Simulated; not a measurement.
The numbers below are computed, except where a source is named.
Kinetic energies: the exact non-interacting value of the Kohn-Sham orbitals and orbital-free approximations, as 100 (|E| - |E exact|)/|E exact|, negative where the magnitude is too small. Species: Cl2+ [Ne] 3s2 3p3; Hs+ [Rn] 5f14 6d5 7s2; Sn2+ [Kr] 4d10 5s2. Code: a radial shooting solver on a logarithmic mesh with Libxc functionals. Model: non-relativistic Kohn-Sham, exchange-only PBE, spin-polarised, spherical densities, point nucleus. Every spin shell is full or empty, so the densities are truly spherical. Functionals are evaluated on that one density, not self-consistently.

[
 {"functional": "exact (hartree)", "Cl2+": "458.068", "Hs+": "37551.8", "Sn2+": "6021.49"},
 {"functional": "Thomas-Fermi", "Cl2+": "-7.18", "Hs+": "-4.18", "Sn2+": "-5.29"},
 {"functional": "von Weizsacker", "Cl2+": "-40.14", "Hs+": "-68.01", "Sn2+": "-58.43"},
 {"functional": "TF + vW", "Cl2+": "+52.69", "Hs+": "+27.81", "Sn2+": "+36.28"},
 {"functional": "TF + vW/9", "Cl2+": "-0.52", "Hs+": "-0.62", "Sn2+": "-0.67"},
 {"functional": "TF + vW/5", "Cl2+": "+4.80", "Hs+": "+2.22", "Sn2+": "+3.02"},
 {"functional": "LC94", "Cl2+": "+0.18", "Hs+": "+0.04", "Sn2+": "+0.08"},
 {"functional": "APBEK", "Cl2+": "+0.30", "Hs+": "+0.06", "Sn2+": "+0.13"},
 {"functional": "revAPBEK", "Cl2+": "+0.65", "Hs+": "+0.17", "Sn2+": "+0.31"},
 {"functional": "Perdew 92", "Cl2+": "-0.51", "Hs+": "-0.62", "Sn2+": "-0.66"},
 {"functional": "Thakkar", "Cl2+": "-0.06", "Hs+": "-0.85", "Sn2+": "-0.56"},
 {"functional": "Pearson", "Cl2+": "-1.50", "Hs+": "-0.74", "Sn2+": "-0.91"},
 {"functional": "LKT", "Cl2+": "+30.08", "Hs+": "+14.23", "Sn2+": "+19.20"},
 {"functional": "PG1", "Cl2+": "+24.33", "Hs+": "+11.06", "Sn2+": "+15.08"},
 {"functional": "DePristo-Kress", "Cl2+": "+0.08", "Hs+": "-0.19", "Sn2+": "-0.09"},
 {"functional": "Ernzerhof", "Cl2+": "+0.09", "Hs+": "-0.44", "Sn2+": "-0.39"}
]

Timing: 3 timed runs behind this took 0.18 to 0.52 s of wall time each, on one thread (processor not recorded).
